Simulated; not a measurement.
Reactions of CH6N2OSi, SMILES `N=C(N)O[SiH3]`.

Isolated molecules relaxed with PBE0-D4/def2-TZVP; ΔE leaves out vibrations. CCSD(T)/CBS adds triple-zeta CCSD(T) − MP2 to the extrapolated MP2 energy (def2 sets, frozen cores). This one scheme is used for every species, atoms too. DFT in def2-TZVPP. No spin–orbit coupling; open shells (•) take unrestricted orbitals. Spin–orbit coupling would lower the free atoms: a little for C, O, Si. Each species was taken in one conformer, which may not be the lowest.

```tsv
reaction	CCSD(T)/CBS(def2) (kJ/mol)
`N=C(N)O[SiH3]` + `CB(C)N` → `CB(C)N[SiH3]` + `N=C(N)O`	?
`N=C(N)O[SiH3]` + `C=C(O)F` → `C=C(F)O[SiH3]` + `N=C(N)O`	-4
`N=C(N)O[SiH3]` → `N[Si]1(O)CN1`	-94
`N=C(N)O[SiH3]` + `OB(O[SiH3])O[SiH3]` → `[SiH3]OB(O[SiH3])O[SiH3]` + `N=C(N)O`	-22
`N=C(N)O[SiH3]` → `NC1(O)N[SiH2]1`	?
`N=C(N)O[SiH3]` + H–F → `N=C(F)O[SiH3]` + NH₃	43
`N=C(N)O[SiH3]` → C• + 6 H• + 2 N• + O• + Si•	4038
```

Fill in the missing values. (An estimate is asked.)

Computed: `N=C(N)O[SiH3]` + `CB(C)N` → `CB(C)N[SiH3]` + `N=C(N)O`: +41.3 kJ/mol; `N=C(N)O[SiH3]` → `NC1(O)N[SiH2]1`: +180.5 kJ/mol.

Largest T1 diagnostic: 0.013, for `N=C(N)O[SiH3]`.

Wall times of runs on species here: PBE0-D4/def2-TZVP vibrational analysis (10 runs), 1.2 s to 4.8 min each. They ran on 2 to 4 threads of various AMD EPYC, Arm Neoverse and Intel Xeon processors (where recorded), plus one NVIDIA H100 GPU for one of the runs. Some shared hosts and GPUs; development build.
